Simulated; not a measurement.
Md III, 99 electrons, occupied as [Hg] 5f13 6p5 6f1 (not the ground configuration).

All-electron calculation, scalar-relativistic Kohn-Sham, TASK exchange with Perdew-Wang LDA correlation, spin-unpolarised, spherical densities, finite nucleus; meta-GGA in the generalised Kohn-Sham scheme; Fermi nuclear charge, rms radius 5.89 fm (estimated from 0.836 A^(1/3) + 0.57 fm). Program: a radial shooting solver on a logarithmic mesh with Libxc functionals.

Energy parts (eV):
part                       energy
total                  -968951.33
kinetic                1190620.42
electron-nucleus      -2498304.78
Hartree                 353862.38
exchange-correlation    -15129.35

Orbitals (lengths in bohr, moments of r in powers of bohr; r(90%) holds 90 % of the orbital's charge):
orbital,occ.,eigenvalue (eV),r(90%)
1s,2,-146408.7,0.0221
2s,2,-28476.22,0.0778
2p,6,-22786.09,0.0780
3s,2,-7432.559,0.189
3p,6,-5882.791,0.202
3d,10,-4724.129,0.191
4s,2,-2017.322,0.393
4p,6,-1511.401,0.433
4d,10,-1068.065,0.458
4f,14,-621.9342,0.459
5s,2,-485.5948,0.786
5p,6,-322.4677,0.901
5d,10,-169.0501,1.06
5f,13,-28.9854,1.65
6s,2,-89.1341,1.75
6p,5,-50.1623,2.18
6f,1,-5.2549,9.42

The highest occupied level is 6f at -5.255 eV. The density falls to 0.001 e/bohr^3 at r = 3.37 bohr. The electron density at the nucleus is 1.506e+07 e/bohr^3 (large components only).

Empty levels of this run are not shown, since the potential may be unsettled where no density lies.

The calculation behind this took 0.2 s on one thread (processor not recorded).
